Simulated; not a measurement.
Reactions of C₂H₈SSi₂ (`C=C(S)[SiH2][SiH3]`).

Computed with an electronic-structure code on PBE0-D4/def2-TZVP structures; ΔE is electronic, products minus reactants. CCSD(T)/CBS adds triple-zeta CCSD(T) − MP2 to the extrapolated MP2 energy (def2 sets, frozen cores). This one scheme is used for every species. def2 core potentials past Kr. For I outer-core shells are correlated without core-valence functions, which leaves a few kJ/mol of doubt a bond. Each species was taken in one conformer, which may not be the lowest.

Task: Order these by ΔE at CCSD(T)/CBS, lowest first. (Estimate.)
A. `C=C(S)[SiH2][SiH3]` + `C=C[SiH2]O` → `O[SiH2]/C=C/[SiH3]` + `C=C([SiH3])S`
B. `C=C(S)[SiH2][SiH3]` + `FI` → `F[SiH2][SiH3]` + `C=C(S)I`
C. `C=C(S)[SiH2][SiH3]` + `NCF` → `FCN[SiH2][SiH3]` + `C=CS`
D. `C=C(S)[SiH2][SiH3]` + `CC(O)O` → `CC(O)O[SiH3]` + `C=C([SiH3])S`
E. `C=C(S)[SiH2][SiH3]` + HI → `C=C(S)I` + disilane
F. `C=C(S)[SiH2][SiH3]` + `CCI` → `CC[SiH2][SiH3]` + `C=C(S)I`
G. `C=C(S)[SiH2][SiH3]` + `CSS` → `CSS[SiH3]` + `C=C([SiH3])S`

Result: B (-54.7 kcal/mol), D (-17.5 kcal/mol), G (-13.3 kcal/mol), C (-7.5 kcal/mol), A (+1.0 kcal/mol), F (+5.7 kcal/mol), E (+11.4 kcal/mol).

Largest T1 diagnostic: 0.013, for `C=C(S)[SiH2][SiH3]`.

Wall-clock times of runs on species here (2 to 14 atoms): PBE0-D4/def2-TZVP relaxation (18 runs), 2 to 89 s each; PBE0-D4/def2-TZVP vibrational analysis (15 runs), 3.6 s to 4 min each. They ran on 2 to 4 threads of various AMD EPYC, Arm Neoverse and Intel Xeon processors (where recorded). Some hosts were shared, and the program was a development build.
